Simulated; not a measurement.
C8H12AuN4⁺ (relaxed from a model of [Au(NCMe)4]+, whose bonding it doesn't keep). Total charge 1; singlet. Geometry PBE-D4/def2-SVP; atoms count from 1.

```xyz
25

Au   -1.6562   -0.5646   -0.2980
N    -1.0612   -1.3985   -1.9841
C    -0.7283   -1.8468   -3.0067
C    -0.3202   -2.4023   -4.2788
H    -0.7545   -1.8055   -5.1064
H    -0.6733   -3.4496   -4.3666
H     0.7851   -2.3854   -4.3638
N     1.3991   -0.4038    0.5305
C     2.1593   -1.0312    1.1635
C     3.1047   -1.8101    1.9506
H     3.4641   -1.2197    2.8168
H     3.9787   -2.0958    1.3320
H     2.6226   -2.7338    2.3283
N    -2.3650    0.1994    1.3781
C    -2.8090    0.7103    2.3264
C    -3.3656    1.3482    3.4996
H    -3.8193    2.3201    3.2181
H    -2.5693    1.5258    4.2502
H    -4.1471    0.7022    3.9483
N    -0.8971    2.0740   -1.0954
C     0.2079    2.4476   -0.9900
C     1.5901    2.8748   -0.8436
H     2.1725    2.0485   -0.3888
H     1.6554    3.7673   -0.1905
H     2.0265    3.1287   -1.8297
```

In the def2 sets Au takes a core potential; there is no spin–orbit coupling. In the singlet geometry the species has come apart into loosely held pieces.

Estimate the Mulliken populations from the PBE0/def2-TZVP orbitals of the program.


```tsv
atom	charge (e)	d electrons
Au1	0.30	9.50
N2	-0.05	–
C3	0.03	–
C4	-0.26	–
H5	0.20	–
H6	0.20	–
H7	0.20	–
N8	-0.16	–
C9	-0.10	–
C10	-0.26	–
H11	0.18	–
H12	0.18	–
H13	0.18	–
N14	-0.05	–
C15	0.03	–
C16	-0.26	–
H17	0.20	–
H18	0.20	–
H19	0.20	–
N20	-0.18	–
C21	-0.06	–
C22	-0.27	–
H23	0.18	–
H24	0.18	–
H25	0.18	–
```
Mulliken values depend strongly on the basis.

And the Mayer bond orders between heavy atoms (over 0.3)?

Au1–N2 0.71 (1.97 Å); Au1–N14 0.71 (1.97 Å); N2–C3 2.58 (1.17 Å); C3–C4 0.98 (1.45 Å); N8–C9 2.87 (1.17 Å); C9–C10 0.98 (1.46 Å); N14–C15 2.59 (1.17 Å); C15–C16 0.98 (1.45 Å); N20–C21 2.85 (1.17 Å); C21–C22 0.99 (1.45 Å).
